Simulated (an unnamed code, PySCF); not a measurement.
propylene glycol (C3H8O2), SMILES C(C(C)O)O.

Coordinates come from a PBE0-D3(BJ)/def2-SVP optimisation. Other conformers were not sampled.

Vertical ionisation energy (IE) and electron affinity (EA) in eV. Rows of orbital energies are one-electron estimates. Where ΔSCF, EOM or ADC give a negative EA the extra electron is unbound and the value depends on the basis.

```
level                                                                    IE     EA
--------------------------------------------------------------------  -----  -----
−ε(HOMO), −ε(LUMO), HF/def2-TZVP (PySCF)                              11.67  -3.39
ΔSCF, PBE0/def2-TZVPD (unnamed code), final states of multiplicity 2 and 2   9.94  -1.03
```

Problem. What vertical singlet–triplet gap does ΔSCF give with PBE0/def2-TZVPD (unnamed code)? (Estimate from the structure and the level; the computed values follow.)

Solution. 6.55 eV (triplet above singlet where positive).
